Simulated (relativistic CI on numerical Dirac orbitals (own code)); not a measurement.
## Mc XCVII: q coefficients and field-shift factors

Computed by Dirac-Coulomb-Breit CI, orbitals from a KLI potential per configuration, derivatives by finite differences, unscaled Slater integrals, QED left out (own radial code, finite nucleus).

Configuration list (outside the closed core [Ne]): 3s²3p⁶3d, 3s²3p⁵3d², 3s²3p⁴3d³, 3s3p⁶3d², 3p⁶3d³, 3s3p⁵3d³, 3s²3p⁶4s, 3s²3p⁶4p. Levels of other configurations are missing.

With x = (α/α₀)² − 1 an excitation energy changes as ω = ω₀ + qx; K = 2q/ω₀ is the relative enhancement. Terms are leading LS components, so labels can repeat. The field-shift factor is F = δν/δ⟨r²⟩ for the transition from the lowest level.

Lowest level 3s²3p⁶3d ²D3/2.

| Level | ω₀ (cm⁻¹) | q (cm⁻¹) | K | F (GHz/fm²) |
| --- | --- | --- | --- | --- |
| 3s²3p⁵3d² ⁴D°3/2 | 3803424 | 505000 | 0.266 | 1210 |
| 3s²3p⁵3d² ⁴D°1/2 | 3885316 | 527300 | 0.271 | 1230 |
| 3s²3p⁵3d² ⁴F°5/2 | 3897831 | 485200 | 0.249 | 1230 |
| 3s²3p⁵3d² ²G°7/2 | 3900033 | 456200 | 0.234 | 1240 |
| 3s²3p⁵3d² ²P°3/2 | 4290769 | 549700 | 0.256 | 1260 |
| 3s²3p⁶3d ²D5/2 | 4759923 | 5.02e+06 | 2.11 | 1650 |
| 3s²3p⁴3d³ ²D3/2 | 7802842 | 1.055e+06 | 0.271 | 2580 |
| 3s²3p⁴3d³ ⁴P1/2 | 7887888 | 1.083e+06 | 0.275 | 2590 |
| 3s²3p⁴3d³ ²F7/2 | 7896783 | 1.013e+06 | 0.257 | 2600 |
| 3s²3p⁴3d³ ²D5/2 | 7903194 | 1.037e+06 | 0.262 | 2570 |
| 3s²3p⁴3d³ ²D3/2 | 8213050 | 1.087e+06 | 0.265 | 2550 |
| 3s²3p⁵3d² ⁴D°5/2 | 8462283 | 5.498e+06 | 1.3 | 2870 |
| 3s²3p⁵3d² ⁴G°9/2 | 8495748 | 5.445e+06 | 1.28 | 2920 |
| 3s²3p⁵3d² ⁴F°7/2 | 8563522 | 5.473e+06 | 1.28 | 2910 |
| 3s²3p⁵3d² ²H°11/2 | 8630844 | 5.406e+06 | 1.25 | 2930 |
| 3s²3p⁵3d² ⁴D°3/2 | 8634129 | 5.505e+06 | 1.28 | 2860 |
| 3s²3p⁵3d² ⁴P°5/2 | 8647474 | 5.486e+06 | 1.27 | 2890 |
| 3s²3p⁵3d² ²G°7/2 | 8668577 | 5.46e+06 | 1.26 | 2880 |
| 3s²3p⁵3d² ²S°1/2 | 8787279 | 5.516e+06 | 1.26 | 2860 |
| 3s²3p⁵3d² ²G°7/2 | 8836860 | 5.482e+06 | 1.24 | 2890 |
| 3s²3p⁵3d² ⁴D°5/2 | 8871143 | 5.513e+06 | 1.24 | 2900 |
| 3s²3p⁵3d² ²G°9/2 | 8891343 | 5.46e+06 | 1.23 | 2900 |
| 3s²3p⁵3d² ⁴S°3/2 | 8936102 | 5.539e+06 | 1.24 | 2890 |

At this charge energies of transitions that change n are usually good to better than 1 %, and those within a shell (Δn = 0) to a few per cent.
